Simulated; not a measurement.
All-electron atom: Fm1.75+ in [Hg] 5f(up 6, down 6) 7s2 6p(up 2.25, down 2) (fractional occupations, a model configuration).

Method: scalar-relativistic Kohn-Sham, BLYP, spin-polarised, spherical densities, point nucleus; computed with a radial shooting solver on a logarithmic mesh with Libxc functionals.

Energy parts (hartree):
| part | energy |
|---|---|
| total | -34732.8821 |
| kinetic | 42691.0911 |
| electron-nucleus | -89565.0829 |
| Hartree | 12692.6805 |
| exchange-correlation | -551.5708 |

Orbitals (lengths in bohr, moments of r in powers of bohr):
| orbital | occ. | eigenvalue (hartree) | <r> |
|---|---|---|---|
| 1s up | 1 | -5256.119 | 0.01196 |
| 1s down | 1 | -5256.118 | 0.01196 |
| 2s up | 1 | -1016.188 | 0.05020 |
| 2s down | 1 | -1016.188 | 0.05020 |
| 2p up | 3 | -814.6173 | 0.04811 |
| 2p down | 3 | -814.6170 | 0.04811 |
| 3s up | 1 | -263.6859 | 0.1299 |
| 3s down | 1 | -263.6856 | 0.1299 |
| 3p up | 3 | -208.8694 | 0.1364 |
| 3p down | 3 | -208.8692 | 0.1364 |
| 3d up | 5 | -167.8214 | 0.1246 |
| 3d down | 5 | -167.8212 | 0.1246 |
| 4s up | 1 | -70.82004 | 0.2790 |
| 4s down | 1 | -70.81963 | 0.2790 |
| 4p up | 3 | -53.00935 | 0.3048 |
| 4p down | 3 | -53.00892 | 0.3048 |
| 4d up | 5 | -37.37244 | 0.3149 |
| 4d down | 5 | -37.37198 | 0.3149 |
| 4f up | 7 | -21.55492 | 0.3047 |
| 4f down | 7 | -21.55448 | 0.3047 |
| 5s up | 1 | -16.81690 | 0.5660 |
| 5s down | 1 | -16.81602 | 0.5660 |
| 5p up | 3 | -11.11267 | 0.6434 |
| 5p down | 3 | -11.11191 | 0.6434 |
| 5d up | 5 | -5.76424 | 0.7436 |
| 5d down | 5 | -5.76310 | 0.7435 |
| 5f up | 6 | -0.92134 | 1.077 |
| 5f down | 6 | -0.91794 | 1.077 |
| 6s up | 1 | -2.95319 | 1.240 |
| 6s down | 1 | -2.94750 | 1.239 |
| 6p up | 2.25 | -1.62187 | 1.558 |
| 6p down | 2 | -1.61543 | 1.559 |
| 7s up | 1 | -0.62518 | 3.067 |
| 7s down | 1 | -0.62391 | 3.071 |

The highest occupied level is 7s down at -16.977 eV. Spin moment in Bohr magnetons: 0.25. Summed over all electrons, <r^2> = 66.57 bohr^2, which gives a Langevin (diamagnetic) susceptibility term of -52.7 x 10^-6 cm^3/mol.

The run behind this took 0.42 s (wall time) on one thread (processor not recorded).
